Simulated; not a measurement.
A set of 12 reactions (substitution), with CCSD(T)/CBS values in kJ/mol:

```
                                                          reaction     ΔE
                             `CNBC=S` + `OC=S` → `S=COC=S` + `BNC`   50.8
                   `CC1([SiH3])BO1` + H–F → `FC1([SiH3])BO1` + CH₄   39.9
                                `CC(=S)CI` + H–F → `CC(=S)CF` + HI   55.8
`C[CH]([SiH3])[AlH][NH2]` + HCl → `[NH2][AlH][CH]([SiH3])Cl` + CH₄    7.8
                     `CC(O)(F)[SeH]` + H–F → `CC(F)(F)[SeH]` + H₂O   12.4
                     `C=C(O)OC=S` + `OC=S` → `S=COC=S` + `C=C(O)O`    0.3
               `B[CH2][SnH2][Cl]` + H–F → `F[CH2][SnH2][Cl]` + BH₃  164.5
                                `C=C(O)O` + HCl → `C=C(O)Cl` + H₂O   15.4
                       `CC(=O)C=O` + `C#CN` → `C#CNC(C)=O` + `C=O`  -21.4
                `CCCCN` + `ClB(Cl)[SeH]` → `C[Se]B(Cl)Cl` + `CCCN`   -5.5
                               `OC(Cl)Cl` + H–F → `FC(Cl)Cl` + H₂O   20.4
       `CC(C)OC(C)(C)C` + `OB(O)Cl` → `CC(C)OB(O)Cl` + `CC(C)(C)O`   -3.8
```

Isolated molecules relaxed with PBE0-D4/def2-TZVP; ΔE leaves out vibrations. CCSD(T)/CBS adds triple-zeta CCSD(T) − MP2 to the extrapolated MP2 energy (def2 sets, frozen cores). This one scheme is used for every species. Functionals use def2-TZVPP. def2 core potentials past Kr. For I, Se, Sn outer-core shells are correlated without core-valence functions, which leaves a few kJ/mol of doubt a bond. Scalar relativity is left out up to krypton. One conformer a species, not always the lowest.

(1) Give the mean, mean absolute and largest difference (level minus CCSD(T)/CBS, kJ/mol) for: PBE-D4, r2SCAN-D4, ωB97X-V, B2PLYP, r2SCAN, PBE0, HF/def2-TZVPP, MP2/def2-TZVPP, CCSD/def2-TZVPP, CCSD(T)/def2-TZVPP, HF/def2-QZVPP, HF/CBS(def2), MP2/CBS(def2), CCSD/CBS(def2). (An estimate is asked.)

The largest T1 diagnostic in the set is 0.018, for `S=COC=S` (customary mark 0.02).

CCSD(T)/CBS is a level of theory with its own doubt, and the functionals carry their triple-zeta basis error, so these figures describe this set and don't rank the functionals.

## Answers

(1) The program gave:
```json
{"level": "PBE-D4", "mean": "-5.0", "mean absolute": "6.4", "largest": "-15.4"}
{"level": "r2SCAN-D4", "mean": "-5.8", "mean absolute": "8.0", "largest": "-23.3"}
{"level": "ωB97X-V", "mean": "-6.3", "mean absolute": "8.7", "largest": "-27.5"}
{"level": "B2PLYP", "mean": "-6.2", "mean absolute": "7.4", "largest": "-18.4"}
{"level": "r2SCAN", "mean": "-6.4", "mean absolute": "8.7", "largest": "-25.1"}
{"level": "PBE0", "mean": "-4.7", "mean absolute": "6.7", "largest": "-22.5"}
{"level": "HF/def2-TZVPP", "mean": "-9.6", "mean absolute": "14.6", "largest": "-43.7"}
{"level": "MP2/def2-TZVPP", "mean": "1.7", "mean absolute": "5.0", "largest": "9.5"}
{"level": "CCSD/def2-TZVPP", "mean": "-1.8", "mean absolute": "4.5", "largest": "-15.5"}
{"level": "CCSD(T)/def2-TZVPP", "mean": "-1.3", "mean absolute": "3.2", "largest": "-9.7"}
{"level": "HF/def2-QZVPP", "mean": "-9.6", "mean absolute": "14.6", "largest": "-43.0"}
{"level": "HF/CBS(def2)", "mean": "-9.6", "mean absolute": "14.6", "largest": "-42.9"}
{"level": "MP2/CBS(def2)", "mean": "3.0", "mean absolute": "6.1", "largest": "19.2"}
{"level": "CCSD/CBS(def2)", "mean": "-0.6", "mean absolute": "2.2", "largest": "-5.8"}
```

Wall-clock times of runs on species here (2 to 24 atoms): PBE-D4/def2-TZVPP single point (37 runs), 0.2 to 8.5 s each on 2 to 4 threads, plus one NVIDIA H100 GPU for 2 of the runs; r2SCAN-D4/def2-TZVPP single point (37 runs), 0.45 to 17 s each on 2 to 4 threads, plus one NVIDIA H100 GPU for 2 of the runs; CCSD(T)/def2-QZVPP single point (9 runs), 0.75 s to 2.9 min each on 2 threads; PBE0-D4/def2-TZVP relaxation (37 runs), 0.65 s to 2.7 min each on 2 to 4 threads, plus one NVIDIA H100 GPU for 2 of the runs; MP2/def2-QZVPP single point (28 runs), 4.6 to 50 s each on 2 to 4 threads, plus one NVIDIA H100 GPU for 2 of the runs; CCSD(T)/def2-TZVPP single point (37 runs), 0.25 s to 17 min each on 2 to 4 threads, plus one NVIDIA H100 GPU for 2 of the runs. They ran on various AMD EPYC, Arm Neoverse and Intel Xeon processors (where recorded). Some hosts and some GPUs were shared, so the times are rough. The program was a development build.
